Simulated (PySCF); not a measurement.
15N chemical shifts

[PySCF 2.14: shielding tensors at PBE0/pcSseg-1 (GIAO); GFN2-xTB geometry; single conformer; rapidly exchanging positions averaged; no relativistic terms; in vacuum]

Shieldings were converted by a linear fit to measured shifts: 15N: δ = -148.07 − 0.921σ (rms 6.3 ppm, 71 shifts vs CH3NO2, solution or neat liquid). Occasional misses reach two or three times the rms, and more in compound classes unlike the fitted ones.

Question: Give the 15N shifts of `Cc1c(C#N)cnn1C1CC1`, `CC(C)c1cnnc(C#N)c1`.

Answer: 
| compound | environment | δ (ppm) |
| --- | --- | --- |
| [CH3:1][c:2]1[c:3]([C:4]#[N:5])[cH:6][n:7][n:8]1[CH:9]1[CH2:10][CH2:11]1 | N7: pyridine-type nitrogen of an azole | -90.7 |
| [CH3:1][c:2]1[c:3]([C:4]#[N:5])[cH:6][n:7][n:8]1[CH:9]1[CH2:10][CH2:11]1 | N5: nitrile nitrogen | -99.4 |
| [CH3:1][c:2]1[c:3]([C:4]#[N:5])[cH:6][n:7][n:8]1[CH:9]1[CH2:10][CH2:11]1 | N8: pyrrole-type ring nitrogen | -172.8 |
| [CH3:1][CH:2]([CH3:3])[c:4]1[cH:5][n:6][n:7][c:8]([C:9]#[N:10])[cH:11]1 | N7: pyridine-type ring nitrogen | 40.6 |
| [CH3:1][CH:2]([CH3:3])[c:4]1[cH:5][n:6][n:7][c:8]([C:9]#[N:10])[cH:11]1 | N6: pyridine-type ring nitrogen | 36.4 |
| [CH3:1][CH:2]([CH3:3])[c:4]1[cH:5][n:6][n:7][c:8]([C:9]#[N:10])[cH:11]1 | N10: nitrile nitrogen | -96.3 |

Question: Match the shifts -50.8, -337.5, -381.8 ppm to `CN(C)c1cocp1`, `C[C@@H](F)[C@@H](F)[SiH2]N(C)C`, `CC(=O)c1ncccp1`.

Answer: -50.8: CC(=O)c1ncccp1 (pyridine-type ring nitrogen); -337.5: CN(C)c1cocp1 (aniline-type nitrogen); -381.8: C[C@@H](F)[C@@H](F)[SiH2]N(C)C (nitrogen bonded to 2 C, Si).

Cost: 5 timed runs behind this (PBE0/pcSseg-1 NMR shielding; inputs of 15 to 22 atoms) needed 50 s to 2.4 min of wall time each (median 71 s), on one thread of Arm Neoverse V1 or Arm Neoverse V2 (where recorded). Some hosts were shared with other jobs, which can slow a run.
